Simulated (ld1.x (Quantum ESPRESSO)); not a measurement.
Logarithmic derivatives: C (Z = 6), PAW

- Element: C (Z = 6)
- Generator: ld1.x (Quantum ESPRESSO) 7.5
- Type: PAW
- Functional: LDA (PZ)
- Relativity: non-relativistic
- Frozen core: [He]
- Valence charge: 4
- Reference configuration: 2s2 2p2
- Partial waves: 2s (bound): rcut 0.85, rcutus 1.15 bohr; 2s channel at -0.35 Ry: rcut 0.85, rcutus 1.15 bohr; 2p (bound): rcut 1.35, rcutus 1.70 bohr; 2p channel at 0.75 Ry: rcut 1.35, rcutus 1.70 bohr
- Local potential: all-electron potential smoothed inside 0.95 bohr (lloc = -1)
- Core correction: a·sin(br)/r model core inside 0.85 bohr
- Augmentation charge: PSQ, inside the norm-conserving radii

The phase is arctan(r·u′/u) with u = r·R(r), unwrapped; energies in Ry, scanned from -3 to 5 Ry. A pole is an energy at which the radial function vanishes at the test radius. The pseudo phase is shifted by a multiple of π to meet the all-electron one at the reference energy, and phase errors are pseudo minus all-electron; the curves can meet again beyond the range given. Levels narrower than the energy grid can be missing from the lists of poles.

```json
{"channel": "s", "radius (bohr)": "1.85", "reference energy (Ry)": "-1.00", "poles, all-electron": "0.61", "poles, pseudo": "0.61", "unbroken range about the reference energy with phases within 0.05 rad": "the whole range", "phase error 1 Ry above the reference energy (rad)": "-0.000"}
{"channel": "p", "radius (bohr)": "1.85", "reference energy (Ry)": "-0.40", "poles, all-electron": "0.97", "poles, pseudo": "0.97", "unbroken range about the reference energy with phases within 0.05 rad": "the whole range", "phase error 1 Ry above the reference energy (rad)": "-0.000"}
```

Phases in the p channel:

```json
{"E (Ry)": "-3.00", "all-electron": "1.212", "pseudo": "1.212"}
{"E (Ry)": "-2.52", "all-electron": "1.163", "pseudo": "1.163"}
{"E (Ry)": "-2.04", "all-electron": "1.089", "pseudo": "1.089"}
{"E (Ry)": "-1.56", "all-electron": "0.957", "pseudo": "0.957"}
{"E (Ry)": "-1.08", "all-electron": "0.663", "pseudo": "0.663"}
{"E (Ry)": "-0.60", "all-electron": "-0.124", "pseudo": "-0.124"}
{"E (Ry)": "-0.12", "all-electron": "-1.024", "pseudo": "-1.024"}
{"E (Ry)": "0.36", "all-electron": "-1.381", "pseudo": "-1.381"}
{"E (Ry)": "0.84", "all-electron": "-1.541", "pseudo": "-1.541"}
{"E (Ry)": "1.32", "all-electron": "-1.638", "pseudo": "-1.638"}
{"E (Ry)": "1.80", "all-electron": "-1.713", "pseudo": "-1.713"}
{"E (Ry)": "2.28", "all-electron": "-1.781", "pseudo": "-1.782"}
{"E (Ry)": "2.76", "all-electron": "-1.856", "pseudo": "-1.857"}
{"E (Ry)": "3.24", "all-electron": "-1.951", "pseudo": "-1.952"}
{"E (Ry)": "3.72", "all-electron": "-2.088", "pseudo": "-2.091"}
{"E (Ry)": "4.20", "all-electron": "-2.319", "pseudo": "-2.329"}
{"E (Ry)": "4.68", "all-electron": "-2.753", "pseudo": "-2.779"}
```

The run behind this took 0.68 s of wall time on one thread (processor not recorded).
